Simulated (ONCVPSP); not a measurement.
**Logarithmic derivatives: radium, ONCV**

Ra (Z = 88), optimised norm-conserving Vanderbilt (ONCV), made with ONCVPSP 4.0.1 (PBE, fully relativistic). Core [Xe] 4f14 5d10, reference 6s2 6p6 7s1.5 (charge +0.5). Waves: 6s+7s: rc 3.20 bohr, ncon 4, nbas 8, qcut 3.1 1/bohr, 2 projectors; 6p: rc 2.30 bohr, ncon 4, nbas 9, qcut 3.4 1/bohr, 1 projector; d scattering state at 0.06 Ha: rc 2.30 bohr, ncon 3, nbas 7, qcut 4.1 1/bohr, local. Local part: the d channel. Core correction: none.

Open shells are filled in proportion to 2j + 1.

In the d channel the program set the typed energies aside and used 0.050 Ha (j = l + 1/2; the other j can differ).

The phase is arctan(r·R′/R) of the radial function R(r), unwrapped; energies in Ha, scanned from -3 to 5 Ha. A pole is an energy at which the radial function vanishes at the test radius. The pseudo phase is shifted by a multiple of π to meet the all-electron one at the reference energy, and phase errors are pseudo minus all-electron; the curves can meet again beyond the range given. Levels narrower than the energy grid can be missing from the lists of poles.

| channel | radius (bohr) | reference energy (Ha) | poles, all-electron | poles, pseudo | unbroken range about the reference energy with phases within 0.05 rad | phase error 1 Ha above the reference energy (rad) |
| --- | --- | --- | --- | --- | --- | --- |
| s | 3.25 | -0.20 | -1.33, 1.15, 4.73 | -1.34, 1.06, 3.10 | below 1.5 | -0.009 |
| p3/2 | 2.34 | -0.65 | 0.38 | 0.30, 4.07 | below 0.9 | -0.017 |
| p1/2 | 2.34 | -0.86 | -0.15 | -0.16, 4.14 | below 1.1 | -0.005 |
| d5/2 | 2.34 | 0.05 | -2.52, 1.95 | 1.68 | not even at the reference energy | -0.027 |
| d3/2 | 2.34 | 0.05 | -2.73, 1.81 | 1.68 | not even at the reference energy | -0.002 |

Phases in the p3/2 channel:

| E (Ha) | all-electron | pseudo |
| --- | --- | --- |
| -2.98 | 1.294 | 1.289 |
| -2.54 | 1.241 | 1.235 |
| -2.10 | 1.149 | 1.140 |
| -1.66 | 0.944 | 0.929 |
| -1.22 | 0.258 | 0.234 |
| -0.78 | -0.953 | -0.954 |
| -0.34 | -1.357 | -1.359 |
| 0.10 | -1.510 | -1.520 |
| 0.54 | -1.601 | -1.626 |
| 0.98 | -1.676 | -1.737 |
| 1.42 | -1.762 | -1.947 |
| 1.86 | -1.900 | -2.925 |
| 2.30 | -2.241 | -4.260 |
| 2.74 | -3.391 | -4.514 |
| 3.18 | -4.211 | -4.611 |
| 3.62 | -4.443 | -4.668 |
| 4.06 | -4.543 | -4.712 |
| 4.50 | -4.601 | -4.752 |
| 4.94 | -4.641 | -4.798 |

Time and hardware: the ONCVPSP run behind this needed 4.3 s of wall time on one thread (processor not recorded).
